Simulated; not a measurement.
The bismuth ion Bi3+, 80 electrons, occupied as [Kr] 4d10 4f14 5s2 5p5 5d10 6s2 6p1 (not the ground configuration).

All-electron calculation, Dirac Kohn-Sham, PBE, spin-unpolarised, spherical densities, point nucleus; open shells are shared between the two j in proportion to 2j + 1. Program: a radial shooting solver on a logarithmic mesh with Libxc functionals.

Energy parts (eV):
| part | energy |
|---|---|
| total | -587114.08 |
| kinetic | 686860.84 |
| electron-nucleus | -1485961.61 |
| Hartree | 222796.74 |
| exchange-correlation | -10810.06 |

Orbitals (lengths in bohr, moments of r in powers of bohr; r(max) is where P^2 peaks; r(90%) holds 90 % of the orbital's charge):
orbital      occ.  eigenvalue (eV)  r(90%)      <r>    r(max)
1s1/2           2        -90561.93  0.0290  0.01578  0.009650
2s1/2           2        -16287.74   0.103  0.06575   0.05639
2p1/2           2        -15648.06  0.0902  0.05388   0.04119
2p3/2           4        -13327.73   0.102  0.06293   0.04902
3s1/2           2        -3959.870   0.252   0.1710    0.1587
3p1/2           2        -3671.382   0.244   0.1615    0.1478
3p3/2           4        -3151.831   0.266   0.1780    0.1636
3d3/2           4        -2680.283   0.240   0.1545    0.1269
3d5/2           6        -2570.168   0.247   0.1595    0.1312
4s1/2           2        -937.9759   0.540   0.3768    0.3563
4p1/2           2        -812.6023   0.548   0.3777    0.3537
4p3/2           4        -684.5342   0.597   0.4123    0.3855
4d3/2           4        -480.9523   0.619   0.4159    0.3763
4d5/2           6        -457.0461   0.635   0.4269    0.3859
5s1/2           2        -193.5170    1.18   0.8275    0.7699
4f5/2           6        -192.8389   0.692   0.4373    0.3398
4f7/2           8        -187.3358   0.701   0.4434    0.3442
5p1/2     1.66667        -149.7861    1.26   0.8789    0.8047
5p3/2     3.33333        -124.6064    1.39   0.9647    0.8793
5d3/2           4         -62.8217    1.73    1.166     1.003
5d5/2           6         -59.5702    1.79    1.202     1.031
6s1/2           2         -42.9070    2.79    1.957     1.773
6p1/2    0.333333         -32.2556    3.22    2.239     1.998
6p3/2    0.666667         -28.7657    3.52    2.454     2.199

The highest occupied level is 6p3/2 at -28.766 eV. Summed over all electrons, <r^2> = 44.90 bohr^2, which gives a Langevin (diamagnetic) susceptibility term of -35.6 x 10^-6 cm^3/mol.

The calculation behind this took 0.26 s of wall time on one thread (processor not recorded).
